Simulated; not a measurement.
Consider the ligand exchange at a Ge–C bond: `C[C](F)(F)[GeH3]` + `CN[SiH2]F` → `C[N]([GeH3])[SiH2]F` + `CC(F)F`.

Gas-phase electronic energies from the program, PBE0-D4/def2-TZVP geometries. CBS: MP2 limit from def2 TZ/QZ plus the TZ coupled-cluster correction, frozen cores. For Ge outer-core shells are correlated without core-valence functions, which leaves a few kJ/mol of doubt a bond. Scalar relativity is left out up to krypton. Each species was taken in one conformer, which may not be the lowest.

`C[C](F)(F)[GeH3]`:

```xyz
11

C     0.182   -0.691   -1.277
C    -0.638   -0.153   -0.141
F    -1.350   -1.183    0.421
F    -1.572    0.719   -0.641
Ge    0.372    0.778    1.316
H     0.721    0.120   -1.768
H    -0.480   -1.172   -2.001
H     0.901   -1.424   -0.907
H     1.123    1.969    0.703
H    -0.633    1.253    2.370
H     1.373   -0.215    1.925
```

`CN[SiH2]F`:

```xyz
10

C    -0.337    1.365   -0.081
N    -0.592   -0.057   -0.192
Si    0.496   -1.286    0.222
F     1.678   -1.524   -0.838
H    -0.032    1.819   -1.031
H    -1.219    1.897    0.286
H     0.468    1.535    0.638
H    -1.382   -0.286   -0.774
H    -0.258   -2.558    0.290
H     1.177   -0.906    1.481
```

`C[N]([GeH3])[SiH2]F`:

Z-matrix (Å, degrees):
```
C
N 1 1.459
H 1 1.094 2 110.5
H 1 1.096 2 111.1 3 -118.8
H 1 1.096 2 112.4 3 120.2
Ge 2 1.849 1 115.2 3 171.7
Si 2 1.698 1 120.4 3 -17.9
H 6 1.532 2 107.8 1 -179.4
H 6 1.540 2 107.6 1 -58.7
H 6 1.541 2 109.6 1 59.6
F 7 1.605 2 113.6 1 -78.9
H 7 1.483 2 109.1 1 38.1
H 7 1.480 2 108.8 1 163.0
```

`CC(F)F`:

```xyz
8

C    -0.522    0.572    0.131
C     0.521   -0.466   -0.144
F     0.051   -1.385   -1.030
F     0.832   -1.137    0.998
H    -1.415    0.091    0.533
H    -0.778    1.094   -0.792
H    -0.144    1.294    0.856
H     1.454   -0.063   -0.552
```

| level | ΔE (eV) |
| --- | --- |
| HF/def2-TZVPP | -0.61 |
| HF/def2-QZVPP | -0.61 |
| SCS-MP2/def2-QZVPP | -0.57 |
| MP2/CBS(def2) | -0.55 |

Question: What does CCSD(T)/CBS give? (Estimate.)

Answer: The calculation gave: -0.50 eV. The listed levels differ from it by -0.11, -0.11, -0.07, -0.05 eV.

Largest T1 diagnostic among the species: 0.012.

From PBE to PBE0 (25 % exact exchange), in def2-TZVPP and without D4, ΔE moves by −0.07 eV. The D4 term adds −0.05 eV with B3LYP and −0.03 eV with PBE0; it sums over pairs of atoms, weighted by their polarisabilities, and B3LYP, whose exchange is more repulsive, gets the larger term.

B3LYP here is the variant with VWN-RPA as its local correlation; programs differ in this.

CCSD(T)/CBS has its own doubt, a few kJ/mol and more with outer-core shells, so smaller differences from it don't rank the levels.

Wall-clock times of runs on species here (8 to 13 atoms): PBE0-D4/def2-TZVPP single point (4 runs), 2.9 to 11 s each on 2 to 4 threads, plus one NVIDIA H100 GPU for one of the runs; MP2/def2-QZVPP single point (4 runs), 17 to 29 s each on 2 to 4 threads, plus one NVIDIA H100 GPU for one of the runs; PBE0-D4/def2-TZVP relaxation (4 runs), 15 to 42 s each on 2 to 4 threads, plus one NVIDIA H100 GPU for one of the runs; CCSD(T)/def2-TZVPP single point (4 runs), 12 s to 5.4 min each on 2 to 4 threads, plus one NVIDIA H100 GPU for 2 of the runs; PBE0-D4/def2-TZVP vibrational analysis (3 runs), 87 s to 3.2 min each on 2 threads, plus one NVIDIA H100 GPU for one of the runs. They ran on AMD EPYC 7R13 or Arm Neoverse V2 (where recorded). Some hosts and some GPUs were shared with other jobs. The program was a development build.
